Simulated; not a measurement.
PBE against PBE0 for WO2(OH)2, multiplicity 1. Each level is taken at its own relaxed geometries (where no basis is named, def2-TZVP with def2 ECPs; DFT functionals carry a dispersion term only where D3 is named).

The structure compared is the lowest at PBE0 among those that both levels reach and that pass the checks made (modes over 15 cm⁻¹, clear bonding, no singlet with degenerate open orbitals and, where defined, T1 under 0.022 for singlets or 0.03 for open shells and <S²> within 0.1 of the pure value). Its geometry at PBE0:

```xyz
7

W     -0.2279     0.0404    -0.2693
O     -0.7035     0.2128     1.5432
H     -1.1982    -0.4382     2.0459
O      1.6278    -0.2138    -0.4506
H      2.2376     0.4301    -0.8176
O     -0.7037     1.4532    -1.0957
O     -1.0320    -1.2964    -0.9559
```
Charge 0, spin multiplicity 1.

| quantity | PBE | PBE0 | PBE − PBE0 |
|---|---|---|---|
| tetrahedral (Cs) above tetrahedral (C2) [another conformation or arrangement] (kcal/mol) | 0.5 | 0.5 | 0.0 |
| mean O–H bond (Å) | 0.971 | 0.960 | +0.012 |
| shortest O–W bond (Å) | 1.726 | 1.704 | +0.022 |
| longest O–W bond (Å) | 1.902 | 1.882 | +0.020 |
| highest mode (cm⁻¹) | 3745 | 3907 | -162 |
| harmonic zero-point energy (kcal/mol) | 19.83 | 20.63 | -0.79 |

Energy differences are electronic, without zero-point terms. The ab initio and DFT runs are restricted. Only some starts were tried; other isomers or loose complexes may lie lower. Modes are matched by rank, not by symmetry. 

PBE0 is itself an approximate functional, so these are differences between two approximations. Differences are taken before rounding.
Like structures have the same bonds, angles within 12° and torsions within 30°; open shells and d-metal species must also agree within 0.045 Å and 12 % in the top mode, and such a diatomic may not be both longer by over 0.015 Å and stiffer by over 3 % at one level, to screen out the grossest mismatches of electronic state.
Spin–orbit coupling is left out, which matters for heavy atoms.
Bonds are judged by distance (1.2 times the sum of covalent radii, 1.32 for bridging hydrogen, 1.5 where pieces are held stiffly; atoms across a flat four-ring of two O, N, S or halogen bridges, and doubly bridged s-block atoms, are not joined).
